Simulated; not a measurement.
The multiplicity was assumed; other spin states weren't computed.

B3LYP has the VWN-RPA correlation part, as in Gaussian. 

Cartesian coordinates (Å):
```xyz
23

Ni    -0.0002    -0.0001     0.0002
N      2.1289    -0.0246    -0.0775
H      2.6216     0.7890     0.3253
H      2.6019    -0.8423     0.3403
H      2.4070    -0.0370    -1.0723
N     -2.1308     0.0253    -0.0238
H     -2.6128    -0.7913     0.3855
H     -2.5918     0.8397     0.4133
H     -2.4363     0.0457    -1.0104
N      0.0223     2.1307     0.0525
H      0.0282     2.4218     1.0437
H      0.8413     2.6003    -0.3663
H     -0.7899     2.6164    -0.3614
N     -0.0200    -2.1311     0.0490
H      0.7788    -2.6143    -0.3927
H      0.0062    -2.4259     1.0388
H     -0.8518    -2.6002    -0.3446
O      0.0264     0.0006     2.1699
H      0.8090     0.0018     2.7558
H     -0.7413    -0.0093     2.7753
O     -0.0236     0.0012    -2.1697
H     -0.0586    -0.7731    -2.7656
H     -0.0141     0.7767    -2.7650
```
Charge +2, spin multiplicity 3.

Task: What highest occupied spin orbital, total energy and charge on the central atom (Mulliken) does B3LYP-D3(BJ)/def2-TZVP // PBE-D3(BJ)/def2-SVP give?

Result: 
| Item | Value |
|---|---|
| highest occupied spin orbital | -14.81 eV |
| total energy | -1887.2777 Ha |
| charge on the central atom (Mulliken) | 0.71 e |
